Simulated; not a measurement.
All-electron atom: At2+ in [Hg] 6p3. All-electron calculation, scalar-relativistic Kohn-Sham, PW91, spin-polarised, spherical densities, point nucleus; open shells are filled with parallel spins first (spin-orbit coupling, left out, can overturn this in heavy ions). Program: a radial shooting solver on a logarithmic mesh with Libxc functionals. Some entries of the table are withheld. Estimate them.

orbital,occ.,eigenvalue (hartree),<r> (bohr),r(max) (bohr)
1s up,1,-3526.884,0.01527,0.009291
1s down,1,-3526.881,0.01527,0.009291
2s up,1,-639.9596,0.06427,0.05429
2s down,1,-639.9587,0.06427,0.05429
2p up,3,-544.2039,0.05882,0.04555
2p down,3,-544.2022,0.05882,0.04555
3s up,1,-156.6737,0.1659,0.1532
3s down,1,-156.6723,0.1659,0.1532
3p up,3,-129.5188,0.1685,0.1542
3p down,3,-129.5171,0.1685,0.1542
3d up,5,-103.1386,0.1528,0.1257
3d down,5,-103.1371,0.1528,0.1257
4s up,1,-37.43753,0.3632,0.3433
4s down,1,-37.43506,0.3632,0.3433
4p up,3,-28.54781,0.3884,0.3636
4p down,3,-28.54519,0.3884,0.3636
4d up,5,-18.66571,0.4064,0.3684
4d down,5,-18.66277,0.4064,0.3684
4f up,7,-7.85479,0.4177,0.3275
4f down,7,-7.85152,0.4177,0.3275
5s up,1,-7.56091,0.7882,0.7356
5s down,1,-7.55385,0.7882,0.7357
5p up,3,-4.99754,0.8949,0.8193
5p down,3,-4.99020,0.8941,0.8195
5d up,5,(1),(2),0.9648
5d down,5,(3),(4),0.9637
6s up,1,-1.40166,1.891,1.700
6s down,1,-1.32617,1.873,1.678
6p up,3,-0.88456,2.343,2.076
6p down,0,-0.79908,2.365,2.059

Answer. 
(1) 5d up eigenvalue (hartree): -2.16024
(2) 5d up <r> (bohr): 1.122
(3) 5d down eigenvalue (hartree): -2.14346
(4) 5d down <r> (bohr): 1.113

Run time: the run behind this took 0.44 s (wall time) on one thread (processor not recorded).
